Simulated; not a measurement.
## Ligand exchange: In(CH3)3 + BH2I → In(CH3)2I + BH2(CH3)

Gas-phase species: In(CH3)3 (trimethylindium (TMIn)), singlet; BH2I `BI`, singlet; In(CH3)2I, singlet; BH2(CH3), singlet. The partners trade CH3 for I: In–CH3 and B–I bonds give way to In–I and B–CH3.

Shapes, held fixed at every level: PBE0-D4/def2-TZVP. Programs: an electronic-structure code. Electronic energies: no zero-point or thermal term.

| level | kind | ΔE (kJ/mol) | less CCSD(T)/def2-TZVPP |
| --- | --- | --- | --- |
| SPW92/def2-TZVPP | LDA | -120.7 | -5.4 |
| r2SCAN-D4/def2-TZVPP | meta-GGA | -130.1 | -14.8 |
| PBE0-D4/def2-TZVPP | global hybrid | -128.7 | -13.4 |
| r2SCAN0-D4/def2-TZVPP | global hybrid | -134.5 | -19.2 |
| B2PLYP/def2-TZVPP | double hybrid | -126.5 | -11.2 |
| MP2/def2-SVP | perturbation theory | -133.7 | -18.4 |
| CCSD/def2-TZVPP | coupled cluster or CI | -120.2 | -4.9 |
| CCSD(T)/def2-TZVPP | coupled cluster or CI | -115.3 | 0.0 |

The highest level, CCSD(T)/def2-TZVPP, gives ΔE = -115.3 kJ/mol; the levels span -134.5 to -115.3. The column of differences is taken from that level and isn't an error. No measured value is set beside it here. For atoms past krypton def2 sets carry core potentials with scalar relativity. Outer-core shells of I, In are correlated, in sets that cover them unevenly. CCSD(T)/def2-TZVPP lies outside the range of the other correlated levels here, so it shouldn't be taken on trust.

Timing: 31 timed runs behind this (inputs of 4 to 13 atoms) needed 0.35 s to 6.6 min of wall time each (median 2.9 s), on 2 to 4 threads of AMD EPYC 7B13 or Arm Neoverse V1 (where recorded). Some hosts were shared with other jobs. The program was a development build.
